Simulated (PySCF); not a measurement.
Species: W(CNMe)(CO)5, C₇H₃NO₅W (singlet state).
Bonds: W1–C2, W1–C8, W1–C10, W1–C12, W1–C14, W1–C16, C2–N3, N3–C4, C8–O9, C10–O11, C12–O13, C14–O15, C16–O17. Hydrogens: H5, H6, H7 on C4.

Computed by this run: PySCF 2.14.0, PBE0-D3(BJ)/def2-SVP geometry optimisation, gas phase, def2 core potentials past Kr; density fitting, grid level 1; the optimiser is geomeTRIC in internal coordinates, started from a GFN2-xTB structure with every atom displaced at random (about 0.03 Å).

Step 0: E = -20823.6117 eV
```
atom  x, y, z in Å  |  force x, y, z in eV/Å
W1      0.0571   -0.0755   -1.1279   -4.028   5.087   0.615
C2     -0.0213   -0.0133    0.9228    0.277  -0.435  -2.229
N3     -0.0613   -0.0104    2.0654    0.811   0.142   4.012
C4      0.1069    0.0000    3.4739   -5.732  -1.130  -1.947
H5      0.5188    0.8612    3.8164    1.866   2.944   1.092
H6      0.5082   -0.8864    3.8365    1.411  -1.910   0.652
H7     -0.9908   -0.0095    3.8552    1.592   0.101  -0.092
C8      0.0398    0.0177   -3.1513    0.641  -0.671  10.190
O9     -0.0174    0.0177   -4.2190   -0.565   0.260 -11.518
C10     1.9912   -0.0151   -1.1319   -0.176  -0.546  -0.114
O11     3.1121   -0.0175   -1.1879    3.491   0.221  -0.014
C12    -1.9901    0.0177   -1.1399   -8.746  -0.280  -1.097
O13    -3.2318    0.0560   -1.2405    8.290  -0.093   0.851
C14    -0.0378    2.0130   -1.1378    0.620  -4.505   0.089
O15     0.0129    3.1120   -1.2098   -0.125   5.287  -0.201
C16    -0.0150   -1.9599   -1.1406    0.678  -4.129  -0.503
O17    -0.0100   -3.1081   -1.2233   -0.306  -0.343   0.213
```

Step 1: E = -20825.6400 eV
```
atom  x, y, z in Å  |  force x, y, z in eV/Å
W1      0.0085   -0.0373   -1.1535   -0.683   1.493  -0.102
C2     -0.0075   -0.0137    0.9642   -0.129  -0.169  -0.380
N3     -0.0397   -0.0151    2.1326    0.477   0.071   0.549
C4      0.0836   -0.0123    3.5381   -2.103  -0.241  -0.428
H5      0.5490    0.8984    3.8904    0.607   0.315   0.196
H6      0.5312   -0.9379    3.8888    0.611  -0.174   0.132
H7     -0.9556   -0.0207    3.9561    0.508   0.081  -0.090
C8     -0.0036    0.0161   -3.2341    0.120  -0.358   3.156
O9     -0.0540    0.0260   -4.3556   -0.064   0.131  -2.807
C10     2.0646   -0.0025   -1.1115   -0.059  -0.215  -0.196
O11     3.2084    0.0094   -1.1213    0.197   0.073   0.084
C12    -2.0584    0.0214   -1.2216   -1.098  -0.190  -0.212
O13    -3.2093    0.0616   -1.3188    1.176   0.011   0.198
C14    -0.0421    2.0879   -1.1825    0.426  -1.893  -0.005
O15    -0.0138    3.2176   -1.2473   -0.154   1.263   0.003
C16    -0.0355   -2.0734   -1.1592    0.249  -0.927  -0.227
O17    -0.0542   -3.2259   -1.2046   -0.080   0.727   0.127
```

**Question.** Estimate the geometry and energy of step 2. (The exact step hangs on the optimiser's Hessian estimate; all steps are aligned on step 1, rigid shifts and turns removed.)

**Answer.** E = -20825.7893 eV, largest force 1.305 eV/Å
```
atom  x, y, z in Å  |  force x, y, z in eV/Å
W1      0.0128   -0.0156   -1.1567    0.078   0.270  -0.170
C2     -0.0236   -0.0082    0.9562   -0.011  -0.073   0.386
N3     -0.0705   -0.0066    2.1288    0.103   0.032  -0.207
C4     -0.0045   -0.0019    3.5318   -0.175  -0.076  -0.135
H5      0.5131    0.9047    3.8783    0.132  -0.110   0.068
H6      0.4986   -0.9167    3.8805    0.156   0.137   0.063
H7     -1.0138   -0.0012    3.9632   -0.139   0.034  -0.014
C8      0.0070    0.0027   -3.2062   -0.142  -0.027   0.429
O9     -0.0275    0.0171   -4.3477    0.052   0.010  -0.505
C10     2.0758    0.0059   -1.2260    0.294  -0.052   0.161
O11     3.2213    0.0267   -1.2783   -0.238   0.001  -0.024
C12    -2.0478    0.0015   -1.1551    1.141   0.001  -0.041
O13    -3.1808    0.0302   -1.1901   -1.305   0.006   0.006
C14     0.0214    2.0461   -1.1470    0.051  -0.111  -0.081
O15     0.0404    3.1880   -1.1747   -0.030   0.273   0.050
C16    -0.0111   -2.0634   -1.1817    0.017  -0.507  -0.016
O17    -0.0393   -3.2097   -1.2150    0.015   0.190   0.029
```

The energy changes by -0.1493 eV. The first-order estimate −F·Δx gives -0.3161 eV and the mean of the old and new forces, exact on a quadratic surface, -0.1481 eV. The step makes an angle of 80° with the force vector and moves no atom by more than 0.159 Å.

The cost below is that of the whole optimisation. The run took 3.7 min wall, 8.7 min CPU on 2 threads, Intel Xeon Platinum 8488C (x86_64), shared host with 96 logical CPUs at a one-minute load of 35, and the process peaked at 1.4 GiB of memory.
